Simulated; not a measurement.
`[CH3][AlH][O][SiH2][GaH2]` + H₂Se → `[GaH2][SeH]` + `[CH3][AlH][O][SiH3]`  (cleavage of the Ga–Si bond)

Computed with an electronic-structure code on PBE0-D4/def2-TZVP structures; ΔE is electronic, products minus reactants. CBS: MP2 limit from def2 TZ/QZ plus the TZ coupled-cluster correction, frozen cores. DFT in def2-TZVPP. For Ga, Se outer-core shells are correlated without core-valence functions, which leaves a few kJ/mol of doubt a bond. Scalar relativity is left out up to krypton. Each species was taken in one conformer, which may not be the lowest.

```json
{"species": "`[CH3][AlH][O][SiH2][GaH2]`", "ωB97M-V energy (Eh)": "-2574.86482"}
{"species": "H₂Se", "ωB97M-V energy (Eh)": "-2402.60522"}
{"species": "`[GaH2][SeH]`", "ωB97M-V energy (Eh)": "-4327.98227"}
{"species": "`[CH3][AlH][O][SiH3]`", "ωB97M-V energy (Eh)": "-649.53077"}
```

Question: Work out ΔE.

Answer: ΔE = (-4327.98227) + (-649.53077) − (-2574.86482) − (-2402.60522) = -0.04300 Eh = -112.9 kJ/mol. CCSD(T)/CBS gives -115.4 kJ/mol.

Largest T1 diagnostic among the species: 0.013.

The D4 term adds +3.2 kJ/mol with B3LYP and +2.1 kJ/mol with PBE0; it sums over pairs of atoms, weighted by their polarisabilities, and B3LYP, whose exchange is more repulsive, gets the larger term. From BLYP to BHLYP (50 % exact exchange), in def2-TZVPP and without D4, ΔE moves by −10.3 kJ/mol.

B3LYP here is the variant with VWN-RPA as its local correlation; programs differ in this.

Wall-clock times of runs on species here (3 to 13 atoms): PBE0-D4/def2-TZVPP single point (4 runs), 0.56 to 6 s each on 2 threads, plus one NVIDIA H100 GPU for one of the runs; PBE0-D4/def2-TZVP vibrational analysis (4 runs), 4.5 s to 3.6 min each on 2 threads, plus one NVIDIA H100 GPU for one of the runs. The processor was AMD EPYC 7R13 (where recorded). Some hosts and some GPUs were shared, so the times are rough. The program was a development build.
